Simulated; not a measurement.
Results of a calculation; reference values are marked as such.
Initial-state core-level shifts of neutral meitnerium when its valence configuration changes from [Rn] 5f14 6d7 7s2. Code: a radial shooting solver on a logarithmic mesh with Libxc functionals. Model: Dirac Kohn-Sham, LDA (Slater exchange, Perdew-Wang correlation), spin-unpolarised, spherical densities, point nucleus; open shells are shared between the two j in proportion to 2j + 1. Shifts are changes of the shell-averaged eigenvalues in eV (positive: less bound).

| valence | 2s | 4d | 5f | 6s |
|---|---|---|---|---|
| 6d5 7s2 7p2 | -7.617 | -7.559 | -7.495 | -7.443 |
| 6d7 7p2 | -4.065 | -4.079 | -4.063 | -4.054 |
| 6d7 7s1 7p1 | -2.158 | -2.165 | -2.158 | -2.154 |
| 6d6.5 7s1 7p1.5 | -3.956 | -3.953 | -3.934 | -3.921 |
| 6d6 7s2 7p1 | -3.811 | -3.789 | -3.767 | -3.748 |
| 6d6.5 7s2 7p0.5 | -1.914 | -1.905 | -1.896 | -1.888 |
| 6d7 7s0.5 7p1.5 | -3.133 | -3.144 | -3.132 | -3.126 |
| 6d7 7s1.5 7p0.5 | -1.122 | -1.125 | -1.122 | -1.121 |
| 6d8 7s1 | +1.427 | +1.407 | +1.404 | +1.397 |

Time and hardware: 10 timed runs behind this took 0.25 to 0.28 s of wall time each (median 0.27 s), on one thread (processor not recorded).
